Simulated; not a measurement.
Consider the isomerisation: `C=N[SiH]1[CH2][Al]1[OH]` → `OC1=NC[SiH]1[AlH2]`.

Isolated molecules relaxed with PBE0-D4/def2-TZVP; ΔE leaves out vibrations. CCSD(T)/CBS is the MP2 limit (def2-TZVPP, def2-QZVPP) plus CCSD(T) − MP2 in def2-TZVPP, frozen cores. Functionals use def2-TZVPP. B3LYP here is the variant with VWN-RPA as its local correlation; programs differ in this. Each species was taken in one conformer, which may not be the lowest.

`C=N[SiH]1[CH2][Al]1[OH]`:

```xyz
12

C    -0.846    2.477   -0.116
N    -1.287    1.468   -0.725
Si   -0.461   -0.055   -0.884
C     1.246   -0.405   -0.072
Al    0.080   -1.854    0.481
O     0.136   -3.262    1.410
H     0.138    2.523    0.378
H    -1.448    3.391   -0.055
H    -0.423   -0.367   -2.338
H     2.190   -0.292   -0.604
H     1.306    0.156    0.880
H    -0.631   -3.782    1.646
```

`OC1=NC[SiH]1[AlH2]`:

Cartesian coordinates in Å:
```
O 0.843 2.221 0.975
C 0.591 0.922 0.846
N 0.254 0.154 1.813
C 0.100 -1.171 1.161
Si 0.497 -0.367 -0.526
Al -1.216 -0.071 -2.269
H 0.738 2.443 1.914
H 0.829 -1.890 1.542
H -0.900 -1.581 1.315
H 1.823 -0.721 -1.121
H -1.269 1.271 -3.114
H -2.289 -1.212 -2.537
```

```csv
level,ΔE (kcal/mol),difference from CCSD(T)/CBS
PBE-D4,37.7,-4.9
r2SCAN-D4,42.3,-0.3
PBE0-D4,37.8,-4.8
B3LYP-D4,41.3,-1.3
ωB97X-V,37.4,-5.2
ωB97M-V,41.2,-1.4
B2PLYP,42.9,0.3
PBE,37.9,-4.7
r2SCAN,42.4,-0.2
PBE0,38.0,-4.6
B3LYP,41.7,-0.9
HF/def2-TZVPP,38.9,-3.7
MP2/def2-TZVPP,44.4,1.8
SCS-MP2/def2-TZVPP,42.6,0.0
CCSD/def2-TZVPP,41.7,-0.9
CCSD(T)/def2-TZVPP,41.7,-0.9
HF/def2-QZVPP,39.1,-3.5
MP2/def2-QZVPP,45.0,2.4
SCS-MP2/def2-QZVPP,43.2,0.6
HF/CBS(def2),39.2,-3.4
MP2/CBS(def2),45.4,2.8
CCSD/CBS(def2),42.7,0.1
CCSD(T)/CBS,42.6,0
```

Largest T1 diagnostic among the species: 0.015.

In def2-TZVPP, CCSD(T) changes the Hartree–Fock value by +2.7 kcal/mol (the triples alone add −0.1 kcal/mol) and MP2 changes it by +5.5 kcal/mol.

CCSD(T)/CBS has its own doubt, a few kJ/mol and more with outer-core shells, so smaller differences from it don't rank the levels.

Wall times of runs on species here (12 atoms): PBE-D4/def2-TZVPP single point (2 runs), 2.5 to 3.4 s each; r2SCAN-D4/def2-TZVPP single point (2 runs), 3.7 to 6.5 s each; B3LYP-D4/def2-TZVPP single point (2 runs), 4.8 to 6.5 s each; wB97M-V/def2-TZVPP single point (2 runs), 10 to 17 s each; MP2/def2-QZVPP single point (2 runs), 26 to 34 s each; CCSD(T)/def2-TZVPP single point (2 runs), 2.6 to 4.7 min each. They ran on 4 threads of Arm Neoverse V1 or Intel Xeon Platinum 8488C. The hosts were shared with other jobs. The program was a development build.
